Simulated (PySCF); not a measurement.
## Spinor energies of Lr⁹³⁺ (lawrencium, charge +93)

Start: [Ne]. Calculated with PySCF 2.14 in an even-tempered Gaussian basis (16 s from 100 bohr⁻², ratio 2.4; 14 p from 130 bohr⁻², ratio 2.4; 5 d from 440 bohr⁻², ratio 2.6; 4 f from 660 bohr⁻², ratio 2.6): generalised Hartree-Fock with the X2C-1e Hamiltonian and a Gaussian nucleus; one run each with spin-orbit coupling (SO) switched off, then screened by Boettger's factors.

| spinor shell | electrons | ε, spin-free (eV) | ε, screened SO (eV) | weight of nominal j (screened SO) | rms radius, screened SO (bohr) |
| --- | --- | --- | --- | --- | --- |
| 1s1/2 | 2 | -164698.9 | -164574.4 | 1.000 | 0.0127 |
| 2s1/2 | 2 | -40302.3 | -40270.3 | 1.000 | 0.0509 |
| 2p1/2 | 2 | -34116.5 | -39444.8 | 1.000 | 0.0421 |

**Question.** Where does 2p3/2 lie, and what is the 2p spin-orbit splitting (screened SO)?

**Answer.** At -32428.9 eV, 7016.0 eV above 2p1/2.

| quantity | spin-free | screened SO |
| --- | --- | --- |
| E (hartree) | -23658.87047 | -23806.81539 |
| M_J | 0 | 0 |
| ⟨J²⟩ | 0.000 | 0.000 |
| ⟨L²⟩ | 0.000 | 0.172 |
| ⟨S²⟩ | 0.000 | 0.172 |

Breit and QED terms are absent; they matter most for the inner s and p1/2 levels.

Densities and radii are taken from the X2C orbitals without a picture-change correction, which distorts them close to the nucleus.

Without spin-orbit coupling the j labels of p, d and f shells carry no meaning; the spin-free column gives the mean over the occupied spinors of each nl shell.
